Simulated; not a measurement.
Species: cubic cage (HSiO1.5)7(tert-butylSiO1.5) (charge 0, multiplicity 1).

Task: Give a relaxed geometry from the program with PBE-D3(BJ)/def2-SVP.

Result: the end point of this relaxation.
Z-matrix (Å, degrees):
```
Si
O 1 1.6684
Si 2 1.6569 1 148.52
O 3 1.6613 2 109.98 1 -60.47
Si 4 1.6602 3 147.53 2 60.19
O 5 1.6602 4 109.96 3 -60.19
O 5 1.6608 6 109.82 4 -120.95
Si 7 1.6604 5 147.67 6 60.52
O 8 1.6604 7 109.84 5 60.45
O 8 1.6604 7 109.84 5 -60.46
Si 10 1.6607 8 147.65 7 60.46
O 11 1.6602 10 109.82 8 60.52
O 11 1.6602 12 109.96 10 120.95
Si 9 1.6608 8 147.67 7 -60.44
O 14 1.6602 9 109.82 8 -60.52
O 14 1.6602 15 109.96 9 -120.95
Si 15 1.6613 14 147.55 16 -60.23
O 17 1.6569 15 109.98 14 60.24
Si 6 1.6613 5 147.54 4 60.21
O 19 1.6569 6 109.98 5 -60.23
H 8 1.4802 7 109.10 5 179.99
H 11 1.4803 12 109.08 17 179.74
H 14 1.4803 15 109.08 17 -179.81
H 5 1.4803 6 109.08 19 179.79
H 17 1.4808 18 109.21 1 -179.97
H 3 1.4808 2 109.21 1 -179.98
H 19 1.4808 20 109.21 1 180.00
C 1 1.8753 2 109.92 3 179.99
C 28 1.5413 1 108.46 2 -179.97
H 29 1.1090 28 111.49 1 60.33
H 29 1.1090 30 107.89 28 122.75
H 29 1.1117 30 107.80 31 116.17
C 28 1.5413 29 110.46 30 179.08
H 33 1.1090 28 111.50 29 -58.40
H 33 1.1090 34 107.89 28 122.75
H 33 1.1117 34 107.80 35 116.17
C 28 1.5413 29 110.46 30 -58.42
H 37 1.1090 28 111.50 29 179.06
H 37 1.1090 38 107.89 28 122.75
H 37 1.1117 38 107.80 39 116.17
```
